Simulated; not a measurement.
fac-MoBr3(py)3 (C₁₅H₁₅Br₃MoN₃). Charge 0, multiplicity 4. Geometry PBE-D4/def2-SVP, basis def2-TZVP.

Cartesian coordinates in Å:
```
Br 2.4937 1.8921 2.1720
Br 3.6077 0.6218 -1.1512
Br 1.2219 3.4843 -0.9519
C 0.8872 0.8585 -3.0496
C 0.3362 0.4479 -4.2666
C -0.7480 -0.4416 -4.2713
C -1.2455 -0.8851 -3.0368
C -0.6425 -0.4277 -1.8623
C -0.8155 1.2325 2.2268
C -2.0657 1.4330 2.8171
C -3.1262 1.9148 2.0345
C -2.8796 2.1924 0.6811
C -1.6030 1.9713 0.1593
C 2.6121 -1.4436 1.2701
C 2.7162 -2.6811 1.9109
C 1.5536 -3.4013 2.2205
C 0.3170 -2.8378 1.8736
C 0.2954 -1.5970 1.2316
Mo 1.4019 1.1465 0.0101
N 0.4106 0.4249 -1.8507
N -0.5805 1.4805 0.9102
N 1.4155 -0.9004 0.9164
H 1.7370 1.5534 -3.0027
H 0.7661 0.8327 -5.2025
H -1.1977 -0.7815 -5.2164
H -2.0954 -1.5800 -2.9734
H -1.0192 -0.7557 -0.8844
H 0.0566 0.8963 2.8087
H -2.1932 1.2212 3.8884
H -4.1208 2.0844 2.4735
H -3.6656 2.5935 0.0251
H -1.3560 2.2183 -0.8833
H 3.5000 -0.8523 1.0027
H 3.7142 -3.0664 2.1647
H 1.6085 -4.3770 2.7263
H -0.6319 -3.3455 2.0996
H -0.6653 -1.1262 0.9800
```

```json
{"run": "A", "HOMO (eV)": "-6.66", "LUMO (eV)": "-1.45"}
{"run": "B", "HOMO (eV)": "-4.23", "LUMO (eV)": "-3.33"}
{"run": "C", "HOMO (eV)": "-5.43", "LUMO (eV)": "-2.46"}
{"run": "D", "HOMO (eV)": "-4.56", "LUMO (eV)": "-3.16"}
```

In the def2 sets Mo takes a core potential; there is no spin–orbit coupling. Single mean-field runs in def2-TZVP are fitted with def2-universal-jkfit. Another isomer (quartet) lies 0.52 eV lower at PBE0-D4/def2-TZVP; other spin states weren't run for this one.

HOMO and LUMO are taken over both spins.

Q: The runs used CAM-B3LYP, PBE, PBE0, r2SCAN. Estimate which is which.

A: A CAM-B3LYP (range-separated); B PBE (0 % exact exchange); C PBE0 (25 % exact exchange); D r2SCAN (0 % exact exchange). Exact exchange lowers occupied and raises empty levels; among semilocal functionals meta-GGAs tend to open the gap a little, and such runs are hard to tell apart. The gap grows from 0.89 eV (PBE) to 5.21 eV (CAM-B3LYP).

Cost: 4 timed runs behind this (inputs of 37 atoms) needed 8.5 to 13 s of wall time each, on one NVIDIA H100 GPU, with 4 threads of AMD EPYC 7R13. Of these: PBE-D4/def2-TZVP single point, 8.5 s; PBE0-D4/def2-TZVP single point, 12 s. Launch command: `dft run in.yaml --threads 4 --pin off --events-out ev --progress --plain --max-ram 46080MiB --backend cuda --devices 0, --max-vram 37GiB`. The times give a sense of scale, and aren't a controlled comparison. The hosts and some GPUs were shared with other jobs. The program was a development build.
